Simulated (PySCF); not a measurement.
PySCF job for C2H3BClNO, SMILES N(B(C)Cl)=C=O, PBE/def2-TZVP. Geometry: PBE0-D3(BJ)/def2-SVP. The structure was generated by enumeration, and PubChem lists no compound with its InChIKey, so it may never have been made. The values are those of a single conformer.

```python
import numpy as np
from pyscf import gto, scf, dft, lo
from pyscf.data import radii
from pyscf.prop.polarizability import rks as pol

mol = gto.M(
    atom='''
    B     0.18521904   -0.33762828    0.62415668
    Cl    1.84033135   -0.45917039    0.00553687
    C    -0.18239685   -0.95718984    2.00810037
    H    -0.36198735   -2.03766062    1.85886451
    H    -1.10141226   -0.52815951    2.43126696
    H     0.64012242   -0.87636679    2.73291479
    N    -0.77088556    0.29912270   -0.19890841
    C    -1.40611822    0.86952695   -1.03928630
    O    -2.05764523    1.42104295   -1.83231023
    ''',
    basis='def2-TZVP',
    charge=0,
    spin=0,
    max_memory=1600,
    verbose=4,
)
mf = dft.RKS(mol, xc='pbe').density_fit(auxbasis='def2-universal-jkfit')
mf.grids.level = 3
mf.conv_tol = 1e-10
mf.max_cycle = 100
mf.kernel()
mf.analyze()

dm = mf.make_rdm1()
dma, dmb = (dm[0], dm[1]) if dm.ndim == 3 else (dm / 2, dm / 2)
S, Zs, sl = mol.intor('int1e_ovlp'), mol.atom_charges(), mol.aoslice_by_atom()[:, 2:]
def atom_sum(d, blocks=sl):
    return np.array([d[p0:p1].sum() for p0, p1 in blocks])
pop = {'Mulliken': (atom_sum(np.diag(dma @ S)), atom_sum(np.diag(dmb @ S)))}
for name, c in (('lowdin', lo.orth_ao(mol, 'lowdin', pre_orth_ao=None)), ('meta_lowdin', lo.orth_ao(mol, 'meta_lowdin'))):
    c = S @ c
    pop[name] = (atom_sum(np.diag(c.T @ dma @ c)), atom_sum(np.diag(c.T @ dmb @ c)))
orbo = mf.mo_coeff[:, mf.mo_occ > 0]
c = S @ lo.vec_lowdin(lo.iao.iao(mol, orbo), S)
ref = lo.iao.reference_mol(mol).aoslice_by_atom()[:, 2:]
pop['IAO'] = (atom_sum(np.diag(c.T @ dma @ c), ref), atom_sum(np.diag(c.T @ dmb @ c), ref))
for name, (a, b) in pop.items():
    print(name, 'charges', (Zs - a - b).round(4), 'spin', (a - b).round(4))
PS, RS = (dma + dmb) @ S, (dma - dmb) @ S
mayer = np.array([[(PS[a:b, c:d] * PS[c:d, a:b].T + RS[a:b, c:d] * RS[c:d, a:b].T).sum() for c, d in sl] for a, b in sl])
c = S @ lo.orth_ao(mol, 'lowdin', pre_orth_ao=None)
wa, wb = c.T @ dma @ c, c.T @ dmb @ c
wiberg = np.array([[2 * (wa[a:b, e:f]**2 + wb[a:b, e:f]**2).sum() for e, f in sl] for a, b in sl])
for i in range(mol.natm):
    for j in range(i):
        if max(mayer[i, j], wiberg[i, j]) > 0.1:
            print(f'bond order {mol.atom_symbol(j)}{j + 1}-{mol.atom_symbol(i)}{i + 1}: Mayer {mayer[i, j]:.3f}, Wiberg (Lowdin) {wiberg[i, j]:.3f}')
# multipoles about the centre of nuclear charge
Zn = np.array([gto.charge(mol.atom_pure_symbol(i)) for i in range(mol.natm)])
O = Zn @ mol.atom_coords() / Zn.sum()
R = mol.atom_coords() - O
with mol.with_common_orig(O):
    r, rr = mol.intor('int1e_r'), mol.intor('int1e_rr').reshape(3, 3, mol.nao, mol.nao)
dip = (Zs @ R - np.einsum('xij,ij->x', r, dma + dmb)) * 2.541746473
q2 = np.einsum('a,ax,ay->xy', Zs, R, R) - np.einsum('xyij,ij->xy', rr, dma + dmb)
quad = (1.5 * q2 - 0.5 * np.trace(q2) * np.eye(3)) * 1.3450342
print('dipole / D', dip.round(4), 'traceless quadrupole (Buckingham) / D A', quad.round(4))
# charges fitted to the electrostatic potential on shells of 1.4 to 2.0 van der Waals radii
rv = radii.VDW[Zn]
leb = dft.LebedevGrid.MakeAngularGrid(50)[:, :3]
pts = np.vstack([p for s in (1.4, 1.6, 1.8, 2.0) for i in range(mol.natm) for p in [mol.atom_coord(i) + s * rv[i] * leb]
                 for p in [p[(np.linalg.norm(p[:, None] - mol.atom_coords(), axis=2) >= s * rv - 1e-6).all(1)]]])
A = 1 / np.linalg.norm(pts[:, None] - mol.atom_coords(), axis=2)
V = A @ Zs - np.hstack([np.einsum('gij,ij->g', mol.intor('int1e_grids', grids=p), dma + dmb) for p in np.array_split(pts, 40)])
n = mol.natm
esp = np.linalg.solve(np.block([[A.T @ A, np.ones((n, 1))], [np.ones((1, n)), np.zeros((1, 1))]]), np.r_[A.T @ V, mol.charge])[:n]
print('ESP charges', esp.round(4))
p = pol.Polarizability(mf)
p.max_cycle_cphf = 60
try:
    alpha = p.polarizability()
except RuntimeError as err:
    print('polarisability failed:', err)
```

Output:

```
PySCF version 2.14.0

[INPUT] verbose = 4
[INPUT] num. atoms = 9
[INPUT] num. electrons = 52
[INPUT] charge = 0
[INPUT] spin (= nelec alpha-beta = 2S) = 0
[INPUT] symmetry False subgroup None
[INPUT] Mole.unit = angstrom
[INPUT] Symbol           X                Y                Z      unit          X                Y                Z       unit  Magmom
[INPUT]  1 B      0.185219040000  -0.337628280000   0.624156680000 AA    0.350013258655  -0.638024981108   1.179485184018 Bohr   0.0
[INPUT]  2 Cl     1.840331350000  -0.459170390000   0.005536870000 AA    3.477722229951  -0.867706281610   0.010463167887 Bohr   0.0
[INPUT]  3 C     -0.182396850000  -0.957189840000   2.008100370000 AA   -0.344680092483  -1.808826646816   3.794759729938 Bohr   0.0
[INPUT]  4 H     -0.361987350000  -2.037660620000   1.858864510000 AA   -0.684056952057  -3.850620506611   3.512744826574 Bohr   0.0
[INPUT]  5 H     -1.101412260000  -0.528159510000   2.431266960000 AA   -2.081367521638  -0.998076823984   4.594428690104 Bohr   0.0
[INPUT]  6 H      0.640122420000  -0.876366790000   2.732914790000 AA    1.209656059994  -1.656093217764   5.164460474873 Bohr   0.0
[INPUT]  7 N     -0.770885560000   0.299122700000  -0.198908410000 AA   -1.456762581782   0.565259980640  -0.375882418773 Bohr   0.0
[INPUT]  8 C     -1.406118220000   0.869526950000  -1.039286300000 AA   -2.657178334561   1.643167793428  -1.963966472013 Bohr   0.0
[INPUT]  9 O     -2.057645230000   1.421042950000  -1.832310230000 AA   -3.888385946218   2.685381986744  -3.462564509939 Bohr   0.0

nuclear repulsion = 233.425123350012
number of shells = 80
number of NR pGTOs = 317
number of NR cGTOs = 210
basis = def2-TZVP
ecp = {}


[settings echo left out]
init E= -693.455481358595
  HOMO = -0.328423917614323  LUMO = -0.120008488560451  gap/eV = 5.67127
cycle= 1 E= -692.634604857098  delta_E= 0.821  |g|= 0.875  |ddm|=  2.7
  HOMO = -0.18207858169681  LUMO = -0.051478699211259  gap/eV = 3.55380
cycle= 2 E= -691.882705604943  delta_E= 0.752  |g|= 2.14  |ddm|=  1.8
  HOMO = -0.243204798966555  LUMO = -0.0700565847498567  gap/eV = 4.71160
cycle= 3 E= -692.691242622852  delta_E= -0.809  |g|= 0.642  |ddm|=  1.4
  HOMO = -0.268426514812916  LUMO = -0.0869587302211627  gap/eV = 4.93799
cycle= 4 E= -692.779202475807  delta_E= -0.088  |g|= 0.169  |ddm|= 0.458
  HOMO = -0.27227088748219  LUMO = -0.090946297960727  gap/eV = 4.93409
cycle= 5 E= -692.784038771967  delta_E= -0.00484  |g|= 0.0755  |ddm|= 0.132
  HOMO = -0.271222863490642  LUMO = -0.0910756553269394  gap/eV = 4.90206
cycle= 6 E= -692.785234644569  delta_E= -0.0012  |g|= 0.0148  |ddm|= 0.0514
  HOMO = -0.269668579283262  LUMO = -0.0894093673546976  gap/eV = 4.90510
cycle= 7 E= -692.785286672871  delta_E= -5.2e-05  |g|= 0.00441  |ddm|= 0.0144
  HOMO = -0.27000712919837  LUMO = -0.0896735776227615  gap/eV = 4.90713
cycle= 8 E= -692.78529136165  delta_E= -4.69e-06  |g|= 0.000742  |ddm|= 0.00395
  HOMO = -0.270011685551014  LUMO = -0.0896728831914118  gap/eV = 4.90727
cycle= 9 E= -692.785291464823  delta_E= -1.03e-07  |g|= 0.000443  |ddm|= 0.00103
  HOMO = -0.270016884740794  LUMO = -0.0896877111796073  gap/eV = 4.90701
cycle= 10 E= -692.785291514394  delta_E= -4.96e-08  |g|= 7.66e-05  |ddm|= 0.000445
  HOMO = -0.270018688914661  LUMO = -0.0896809221853374  gap/eV = 4.90724
cycle= 11 E= -692.785291515409  delta_E= -1.02e-09  |g|= 4.65e-05  |ddm|= 8.87e-05
  HOMO = -0.270016053492784  LUMO = -0.089682161900015  gap/eV = 4.90714
cycle= 12 E= -692.78529151586  delta_E= -4.51e-10  |g|= 1.15e-05  |ddm|= 3.49e-05
  HOMO = -0.270016423930256  LUMO = -0.0896820086047114  gap/eV = 4.90715
cycle= 13 E= -692.785291515895  delta_E= -3.5e-11  |g|= 1.44e-06  |ddm|= 1.19e-05
  HOMO = -0.270016246538724  LUMO = -0.0896820416042061  gap/eV = 4.90714
Extra cycle  E= -692.785291515891  delta_E= 3.87e-12  |g|= 4.06e-06  |ddm|= 3.66e-06
converged SCF energy = -692.785291515891
**** SCF Summaries ****
Total Energy =                        -692.785291515891231
Nuclear Repulsion Energy =             233.425123350011802
One-electron Energy =                -1414.106396801755864
Two-electron Energy =                  487.895981935852831
Two-electron Coulomb Energy =          547.245308002270122
DFT Exchange-Correlation Energy =      -59.349326066417312
HOMO-LUMO gap [eV] =                     4.907143663082966
**** MO energy ****
MO #1   energy= -100.660510495391  occ= 2
MO #2   energy= -18.8115885742699  occ= 2
MO #3   energy= -14.019559373851   occ= 2
MO #4   energy= -10.0253850254994  occ= 2
MO #5   energy= -9.87820183833421  occ= 2
MO #6   energy= -9.17622139652495  occ= 2
MO #7   energy= -6.99645031359999  occ= 2
MO #8   energy= -6.99190413346911  occ= 2
MO #9   energy= -6.98942911515218  occ= 2
MO #10  energy= -6.58266967192454  occ= 2
MO #11  energy= -1.0345405657784   occ= 2
MO #12  energy= -0.878697549735456 occ= 2
MO #13  energy= -0.767704547780433 occ= 2
MO #14  energy= -0.652100444626271 occ= 2
MO #15  energy= -0.581314158005519 occ= 2
[...]
pop of  1 Cl 2py          1.99989
pop of  1 Cl 2pz          1.99989
pop of  1 Cl 3px          1.52150
pop of  1 Cl 3py          1.84268
pop of  1 Cl 3pz          1.86742
pop of  1 Cl 4px          0.00332
pop of  1 Cl 4py          0.00143
pop of  1 Cl 4pz          0.00265
pop of  1 Cl 5px          0.00017
pop of  1 Cl 5py          0.00011
pop of  1 Cl 5pz          0.00012
pop of  1 Cl 6px          0.00005
pop of  1 Cl 6py          0.00007
pop of  1 Cl 6pz          0.00014
pop of  1 Cl 3dxy         0.00247
pop of  1 Cl 3dyz         0.00045
pop of  1 Cl 3dz^2        0.00180
pop of  1 Cl 3dxz         0.00445
pop of  1 Cl 3dx2-y2      0.00600
pop of  1 Cl 4dxy         0.00012
pop of  1 Cl 4dyz         0.00003
pop of  1 Cl 4dz^2        0.00011
pop of  1 Cl 4dxz         0.00021
pop of  1 Cl 4dx2-y2      0.00007
pop of  1 Cl 4f-3         0.00015
pop of  1 Cl 4f-2         0.00008
pop of  1 Cl 4f-1         0.00001
pop of  1 Cl 4f+0         0.00016
pop of  1 Cl 4f+1         0.00017
pop of  1 Cl 4f+2         0.00028
pop of  1 Cl 4f+3         0.00030
pop of  2 C 1s            1.99985
pop of  2 C 2s            1.03566
pop of  2 C 3s            0.00221
pop of  2 C 4s            0.00142
pop of  2 C 5s            0.00006
pop of  2 C 2px           1.13416
pop of  2 C 2py           1.12903
pop of  2 C 2pz           1.15630
pop of  2 C 3px           0.00299
pop of  2 C 3py           0.00175
pop of  2 C 3pz           0.00165
pop of  2 C 4px           0.00042
pop of  2 C 4py           0.00019
pop of  2 C 4pz           0.00042
pop of  2 C 3dxy          0.00046
pop of  2 C 3dyz          0.00038
pop of  2 C 3dz^2         0.00051
pop of  2 C 3dxz          0.00087
pop of  2 C 3dx2-y2       0.00095
pop of  2 C 4dxy          0.00009
pop of  2 C 4dyz          0.00012
pop of  2 C 4dz^2         0.00016
pop of  2 C 4dxz          0.00044
pop of  2 C 4dx2-y2       0.00021
pop of  2 C 4f-3          0.00050
pop of  2 C 4f-2          0.00015
pop of  2 C 4f-1          0.00033
pop of  2 C 4f+0          0.00023
pop of  2 C 4f+1          0.00034
pop of  2 C 4f+2          0.00064
pop of  2 C 4f+3          0.00007
pop of  3 H 1s            0.83885
pop of  3 H 2s            0.00398
pop of  3 H 3s            0.00243
pop of  3 H 2px           0.00007
pop of  3 H 2py           0.00054
pop of  3 H 2pz           0.00010
pop of  4 H 1s            0.85575
pop of  4 H 2s            0.00404
pop of  4 H 3s            0.00243
pop of  4 H 2px           0.00039
pop of  4 H 2py           0.00013
pop of  4 H 2pz           0.00013
pop of  5 H 1s            0.84961
pop of  5 H 2s            0.00415
pop of  5 H 3s            0.00248
pop of  5 H 2px           0.00031
pop of  5 H 2py           0.00006
pop of  5 H 2pz           0.00028
pop of  6 N 1s            1.99988
pop of  6 N 2s            1.17138
pop of  6 N 3s            0.00588
pop of  6 N 4s            0.00086
pop of  6 N 5s            0.00009
pop of  6 N 2px           1.35883
pop of  6 N 2py           1.35052
pop of  6 N 2pz           1.32945
pop of  6 N 3px           0.00508
pop of  6 N 3py           0.00313
pop of  6 N 3pz           0.00402
pop of  6 N 4px           0.00067
pop of  6 N 4py           0.00051
pop of  6 N 4pz           0.00093
pop of  6 N 3dxy          0.00135
pop of  6 N 3dyz          0.00205
pop of  6 N 3dz^2         0.00095
pop of  6 N 3dxz          0.00265
pop of  6 N 3dx2-y2       0.00035
pop of  6 N 4dxy          0.00015
pop of  6 N 4dyz          0.00019
pop of  6 N 4dz^2         0.00018
pop of  6 N 4dxz          0.00021
pop of  6 N 4dx2-y2       0.00013
pop of  6 N 4f-3          0.00033
pop of  6 N 4f-2          0.00105
pop of  6 N 4f-1          0.00041
pop of  6 N 4f+0          0.00043
pop of  6 N 4f+1          0.00067
pop of  6 N 4f+2          0.00057
pop of  6 N 4f+3          0.00027
pop of  7 C 1s            1.99985
pop of  7 C 2s            0.78924
pop of  7 C 3s            0.01384
pop of  7 C 4s            0.00168
pop of  7 C 5s            0.00038
pop of  7 C 2px           0.90541
pop of  7 C 2py           0.86985
pop of  7 C 2pz           0.89941
pop of  7 C 3px           0.00989
pop of  7 C 3py           0.00858
pop of  7 C 3pz           0.01242
pop of  7 C 4px           0.00078
pop of  7 C 4py           0.00041
pop of  7 C 4pz           0.00090
pop of  7 C 3dxy          0.00188
pop of  7 C 3dyz          0.00214
pop of  7 C 3dz^2         0.00439
pop of  7 C 3dxz          0.00206
pop of  7 C 3dx2-y2       0.00289
pop of  7 C 4dxy          0.00012
pop of  7 C 4dyz          0.00016
pop of  7 C 4dz^2         0.00028
pop of  7 C 4dxz          0.00015
pop of  7 C 4dx2-y2       0.00019
pop of  7 C 4f-3          0.00057
pop of  7 C 4f-2          0.00258
pop of  7 C 4f-1          0.00119
pop of  7 C 4f+0          0.00079
pop of  7 C 4f+1          0.00156
pop of  7 C 4f+2          0.00095
pop of  7 C 4f+3          0.00046
pop of  8 O 1s            1.99993
pop of  8 O 2s            1.65921
pop of  8 O 3s            0.01032
pop of  8 O 4s            0.00056
pop of  8 O 5s            0.00007
pop of  8 O 2px           1.55237
pop of  8 O 2py           1.51862
pop of  8 O 2pz           1.53068
pop of  8 O 3px           0.00382
pop of  8 O 3py           0.00361
pop of  8 O 3pz           0.00355
pop of  8 O 4px           0.00027
pop of  8 O 4py           0.00022
pop of  8 O 4pz           0.00034
pop of  8 O 3dxy          0.00314
pop of  8 O 3dyz          0.00432
pop of  8 O 3dz^2         0.00313
pop of  8 O 3dxz          0.00533
pop of  8 O 3dx2-y2       0.00196
pop of  8 O 4dxy          0.00020
pop of  8 O 4dyz          0.00028
pop of  8 O 4dz^2         0.00013
pop of  8 O 4dxz          0.00036
pop of  8 O 4dx2-y2       0.00008
pop of  8 O 4f-3          0.00011
pop of  8 O 4f-2          0.00048
pop of  8 O 4f-1          0.00020
pop of  8 O 4f+0          0.00014
pop of  8 O 4f+1          0.00028
pop of  8 O 4f+2          0.00016
pop of  8 O 4f+3          0.00008
 [note: PySCF takes these on meta-Lowdin orbitals]
 ** Mulliken atomic charges  **
charge of    0B =      0.19750
charge of    1Cl =     -0.07711
charge of    2C =     -0.47253
charge of    3H =      0.15403
charge of    4H =      0.13714
charge of    5H =      0.14310
charge of    6N =     -0.24320
charge of    7C =      0.46501
charge of    8O =     -0.30395
Dipole moment(X, Y, Z, Debye): -0.24175, -0.74858,  1.48168
Mulliken charges [ 0.0781 -0.1311 -0.4035  0.1492  0.1375  0.1452  0.011   0.1639 -0.1504] spin [0. 0. 0. 0. 0. 0. 0. 0. 0.]
lowdin charges [-1.0135  0.5784 -0.2675  0.1681  0.1509  0.1542  0.3075 -0.3067  0.2286] spin [0. 0. 0. 0. 0. 0. 0. 0. 0.]
meta_lowdin charges [ 0.1975 -0.0771 -0.4725  0.154   0.1371  0.1431 -0.2432  0.465  -0.304 ] spin [0. 0. 0. 0. 0. 0. 0. 0. 0.]
IAO charges [ 0.2682 -0.0742 -0.5985  0.1836  0.1671  0.1732 -0.3149  0.509  -0.3135] spin [0. 0. 0. 0. 0. 0. 0. 0. 0.]
bond order B1-Cl2: Mayer 1.368, Wiberg (Lowdin) 2.096
bond order B1-C3: Mayer 1.079, Wiberg (Lowdin) 1.368
bond order Cl2-C3: Mayer -0.029, Wiberg (Lowdin) 0.115
bond order B1-H4: Mayer 0.040, Wiberg (Lowdin) 0.143
bond order C3-H4: Mayer 0.919, Wiberg (Lowdin) 0.830
bond order B1-H5: Mayer 0.017, Wiberg (Lowdin) 0.124
bond order C3-H5: Mayer 0.945, Wiberg (Lowdin) 0.857
bond order B1-H6: Mayer 0.023, Wiberg (Lowdin) 0.126
bond order C3-H6: Mayer 0.942, Wiberg (Lowdin) 0.855
bond order B1-N7: Mayer 1.209, Wiberg (Lowdin) 1.518
bond order Cl2-N7: Mayer -0.042, Wiberg (Lowdin) 0.113
bond order C3-N7: Mayer -0.040, Wiberg (Lowdin) 0.124
bond order B1-C8: Mayer 0.071, Wiberg (Lowdin) 0.361
bond order N7-C8: Mayer 2.077, Wiberg (Lowdin) 2.310
bond order N7-O9: Mayer 0.204, Wiberg (Lowdin) 0.295
bond order C8-O9: Mayer 2.144, Wiberg (Lowdin) 2.844
dipole / D [-0.2417 -0.7486  1.4817] traceless quadrupole (Buckingham) / D A [[-3.0502  3.4869 -3.5484]
 [ 3.4869  2.0763  2.0287]
 [-3.5484  2.0287  0.9738]]
ESP charges [ 0.427  -0.1662 -0.585   0.1645  0.162   0.1528 -0.3441  0.4887 -0.2998]
Isotropic polarizability 61.887882379
Polarizability anisotropy 17.5441742479
```

The calculation finished and met its thresholds.

Cost: about 100 core-seconds (a rough figure).
